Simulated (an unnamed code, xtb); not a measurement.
One start, two levels: C3H11Si2, drawn as C[CH][SiH2]C[SiH3].

```xyz
16

C      0.9903    -0.9897     0.6578
Si    -0.2912     0.2248     0.0516
C      0.2538     0.9321    -1.5947
C     -0.7570     1.9401    -2.1191
Si     0.4519    -1.7009     2.2976
H      1.1011    -1.8093    -0.0813
H      1.9623    -0.4698     0.7822
H     -1.5801    -0.4634    -0.1147
H     -0.4375     1.3139     1.0288
H      0.3799     0.1061    -2.3257
H     -0.8665     2.7810    -1.4021
H     -0.3994     2.3463    -3.0879
H     -1.7436     1.4542    -2.2768
H      1.4647    -2.6562     2.7699
H      0.3066    -0.6162     3.2799
H     -0.8353    -2.3929     2.1344
```
Charge 0, spin multiplicity 2.

With GFN2-xTB as run in xtb the first stationary point (minimum) lies 10.8 kcal/mol below the start; the intended bonds are there; point group Cs.

**Question.** What does PBE-D3(BJ)/def2-TZVP, unrestricted (unnamed code) give from the same start?

**Answer.** The same connectivity: the first stationary point (very flat minimum (lowest mode 18 cm⁻¹; its symmetry is not resolved)) lies 11.0 kcal/mol below the start; the intended bonds are there; point group C1.
Bond lengths (Å): C1–Si2 1.885, C1–Si5 1.882, C1–H6 1.103, C1–H7 1.102, Si2–C3 1.849, Si2–H8 1.506, Si2–H9 1.501, C3–C4 1.491, C3–H10 1.096, C4–H11 1.099, C4–H12 1.105, C4–H13 1.107, Si5–H14 1.498, Si5–H15 1.496 (the first ones only); angles (°): Si2–C1–Si5 114.1, Si2–C1–H6 108.7, Si2–C1–H7 109.0, Si5–C1–H6 108.7, Si5–C1–H7 109.0, H6–C1–H7 107.1, C1–Si2–C3 112.2, C1–Si2–H8 107.9, C1–Si2–H9 110.3, C3–Si2–H8 111.3, C3–Si2–H9 108.7, H8–Si2–H9 106.3, Si2–C3–C4 125.0, Si2–C3–H10 119.0 (the first ones only). GFN2-xTB: This xTB method has no spin polarisation; the multiplicity only sets the occupations.
PBE-D3(BJ): Another start of this set ends 20.5 kcal/mol lower at this level (C[SiH]C[SiH2]C; C1).
PBE-D3(BJ): <S²> = 0.75. Bonds are judged by distance (1.2 times the sum of covalent radii, 1.32 for bridging hydrogen, 1.5 where pieces are held stiffly; atoms across a flat four-ring of two O, N, S or halogen bridges, and doubly bridged s-block atoms, are not joined).
